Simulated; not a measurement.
## Molecular dynamics of C₃H₉ClSi

input.yaml

```yaml
crystal:
  periodic: [false, false, false]
  atoms:
    - { symbol: C, position_ang: [-1.378341, 0.239103, 0.626132] }
    - { symbol: C, position_ang: [0.06085, 0.365454, 0.151564] }
    - { symbol: Si, position_ang: [1.225353, -1.083575, 0.707297] }
    - { symbol: C, position_ang: [0.133828, 0.610383, -1.364753] }
    - { symbol: Cl, position_ang: [-0.75921, 2.001387, -1.958062] }
    - { symbol: H, position_ang: [-1.942366, 1.152339, 0.38628] }
    - { symbol: H, position_ang: [-1.453011, 0.151597, 1.740273] }
    - { symbol: H, position_ang: [-1.83569, -0.678379, 0.202618] }
    - { symbol: H, position_ang: [0.505862, 1.222694, 0.692269] }
    - { symbol: H, position_ang: [2.478163, -0.915131, 0.022401] }
    - { symbol: H, position_ang: [0.68186, -2.467692, 0.398052] }
    - { symbol: H, position_ang: [1.378418, -0.877171, 2.078329] }
    - { symbol: H, position_ang: [1.210383, 0.738314, -1.712001] }
    - { symbol: H, position_ang: [-0.38097, -0.239075, -1.956641] }
basis:
  gaussian: { orbitals: STO-3G }
hamiltonian:
  xc: pbe0
  dispersion: d4
md:
  timestep: 0.5
  n_steps: 400
  ensemble: nvt_nose_hoover
  temperature: 300.0
  initial_velocities: maxwell_boltzmann
  seed: 480296
scf:
  lower_state_search: "off"
```

Command:

```bash
$ dft run input.yaml --threads 1 --pin off --max-ram 2048MiB --backend cpu --events-out ev --progress --plain --runs-dir out
```

It goes on from the last frame of an earlier run, with new velocities.

Output, in part (step lines, the closing report, with atoms numbered from 0):

```
md step     0: t =     0.00 fs  T =   300.0 K  F+E_penalty+E_count = -23382.09940409 eV  E_kin = 0.465336 eV  conserved = -23381.63406809 eV  (12 SCF iters)
md step     1: t =     0.50 fs  T =   331.7 K  F+E_penalty+E_count = -23382.14915197 eV  E_kin = 0.514556 eV  conserved = -23381.63459564 eV  (17 SCF iters)
[... lines left out ...]
Total energy: -23382.12628320 eV, -859.2772919332 hartree
Atom 0 at    -1.280993     0.214638     0.686436 Å, force    -0.582164     0.278660     0.904438 eV/Å
Atom 1 at     0.163763     0.434121     0.185923 Å, force    -1.022708    -0.791535     0.911037 eV/Å
Atom 2 at     1.159352    -1.120246     0.688730 Å, force     1.939603     2.906983     2.409505 eV/Å
Atom 3 at     0.176249     0.667614    -1.322650 Å, force     0.873852    -1.628514     0.281063 eV/Å
Atom 4 at    -0.801856     1.994607    -2.002307 Å, force    -0.918963     1.137291    -0.138413 eV/Å
Atom 5 at    -1.902623     1.028160     0.293187 Å, force    -0.179919     0.216557     0.374492 eV/Å
Atom 6 at    -1.363747     0.171131     1.825525 Å, force     0.161436     0.032186    -1.773567 eV/Å
Atom 7 at    -1.694701    -0.695642     0.237056 Å, force    -0.025409    -0.274030     0.287041 eV/Å
Atom 8 at     0.544728     1.333227     0.668079 Å, force     0.458588     0.173482     0.334927 eV/Å
Atom 9 at     2.521044    -0.811576     0.278190 Å, force    -0.223574    -0.530176    -0.195001 eV/Å
Atom 10 at     0.688728    -2.328498     0.219194 Å, force    -0.761343    -1.491340    -0.921990 eV/Å
Atom 11 at     1.258798    -1.186261     2.196160 Å, force    -0.428118     0.065444    -1.580486 eV/Å
Atom 12 at     1.201100     0.879470    -1.606323 Å, force     0.696524     0.022078    -0.523494 eV/Å
Atom 13 at    -0.163651    -0.250993    -1.815797 Å, force     0.012196    -0.117087    -0.369551 eV/Å
Dipole moment:     0.215028    -0.411640     0.215074 e Å
```

The steps, from the saved trajectory:

```json
{"time (fs)": "0", "T (K)": "300", "potential energy less start (eV)": "0.000", "conserved less start (meV/atom)": "0.00"}
{"time (fs)": "6.5", "T (K)": "321", "potential energy less start (eV)": "-0.034", "conserved less start (meV/atom)": "-0.09"}
{"time (fs)": "13", "T (K)": "406", "potential energy less start (eV)": "-0.169", "conserved less start (meV/atom)": "-0.18"}
{"time (fs)": "19.5", "T (K)": "316", "potential energy less start (eV)": "-0.029", "conserved less start (meV/atom)": "-0.09"}
{"time (fs)": "26", "T (K)": "302", "potential energy less start (eV)": "-0.010", "conserved less start (meV/atom)": "-0.13"}
{"time (fs)": "32.5", "T (K)": "410", "potential energy less start (eV)": "-0.180", "conserved less start (meV/atom)": "-0.26"}
{"time (fs)": "39", "T (K)": "254", "potential energy less start (eV)": "0.063", "conserved less start (meV/atom)": "-0.07"}
{"time (fs)": "45.5", "T (K)": "348", "potential energy less start (eV)": "-0.085", "conserved less start (meV/atom)": "-0.12"}
{"time (fs)": "52", "T (K)": "353", "potential energy less start (eV)": "-0.095", "conserved less start (meV/atom)": "-0.18"}
{"time (fs)": "58.5", "T (K)": "237", "potential energy less start (eV)": "0.086", "conserved less start (meV/atom)": "0.01"}
{"time (fs)": "65", "T (K)": "283", "potential energy less start (eV)": "0.012", "conserved less start (meV/atom)": "-0.05"}
{"time (fs)": "71.5", "T (K)": "352", "potential energy less start (eV)": "-0.097", "conserved less start (meV/atom)": "-0.08"}
{"time (fs)": "78", "T (K)": "126", "potential energy less start (eV)": "0.252", "conserved less start (meV/atom)": "0.07"}
{"time (fs)": "84.5", "T (K)": "282", "potential energy less start (eV)": "0.008", "conserved less start (meV/atom)": "-0.02"}
{"time (fs)": "91", "T (K)": "336", "potential energy less start (eV)": "-0.078", "conserved less start (meV/atom)": "-0.06"}
{"time (fs)": "97.5", "T (K)": "192", "potential energy less start (eV)": "0.143", "conserved less start (meV/atom)": "-0.02"}
{"time (fs)": "104", "T (K)": "286", "potential energy less start (eV)": "-0.004", "conserved less start (meV/atom)": "-0.05"}
{"time (fs)": "110.5", "T (K)": "376", "potential energy less start (eV)": "-0.147", "conserved less start (meV/atom)": "-0.16"}
{"time (fs)": "117", "T (K)": "265", "potential energy less start (eV)": "0.023", "conserved less start (meV/atom)": "-0.15"}
{"time (fs)": "123.5", "T (K)": "283", "potential energy less start (eV)": "-0.005", "conserved less start (meV/atom)": "-0.06"}
{"time (fs)": "130", "T (K)": "372", "potential energy less start (eV)": "-0.148", "conserved less start (meV/atom)": "-0.24"}
{"time (fs)": "136.5", "T (K)": "299", "potential energy less start (eV)": "-0.036", "conserved less start (meV/atom)": "-0.16"}
{"time (fs)": "143", "T (K)": "307", "potential energy less start (eV)": "-0.048", "conserved less start (meV/atom)": "-0.03"}
{"time (fs)": "149.5", "T (K)": "395", "potential energy less start (eV)": "-0.190", "conserved less start (meV/atom)": "-0.22"}
{"time (fs)": "156", "T (K)": "259", "potential energy less start (eV)": "0.020", "conserved less start (meV/atom)": "-0.07"}
{"time (fs)": "162.5", "T (K)": "311", "potential energy less start (eV)": "-0.063", "conserved less start (meV/atom)": "0.02"}
{"time (fs)": "169", "T (K)": "278", "potential energy less start (eV)": "-0.018", "conserved less start (meV/atom)": "-0.09"}
{"time (fs)": "175.5", "T (K)": "224", "potential energy less start (eV)": "0.063", "conserved less start (meV/atom)": "-0.02"}
{"time (fs)": "182", "T (K)": "206", "potential energy less start (eV)": "0.088", "conserved less start (meV/atom)": "0.04"}
{"time (fs)": "188.5", "T (K)": "297", "potential energy less start (eV)": "-0.060", "conserved less start (meV/atom)": "-0.08"}
{"time (fs)": "195", "T (K)": "283", "potential energy less start (eV)": "-0.045", "conserved less start (meV/atom)": "-0.08"}
```

All steps were run. The conserved energy stayed within 0.26 meV per atom of its start (net change -0.081 meV per atom), so the integration is sound. A run of 0.2 ps of so small a system gives no equilibrium averages. Limits of this set-up: minimal basis.

The same pairs are bonded in the first frame and the last. Pairs count as bonded within 1.25 times the sum of covalent radii (0.12 Å more for H–H).

Last frame:

```xyz
14
Properties=species:S:1:pos:R:3
C -1.281 0.215 0.686
C 0.164 0.434 0.186
Si 1.159 -1.120 0.689
C 0.176 0.668 -1.323
Cl -0.802 1.995 -2.002
H -1.903 1.028 0.293
H -1.364 0.171 1.825
H -1.695 -0.696 0.237
H 0.545 1.333 0.668
H 2.521 -0.812 0.278
H 0.689 -2.329 0.219
H 1.259 -1.186 2.196
H 1.201 0.879 -1.606
H -0.164 -0.251 -1.816
```

Time of the run: 16 min on 1 thread of Arm Neoverse V1, with other jobs on the host, peak memory 0.1 GiB.
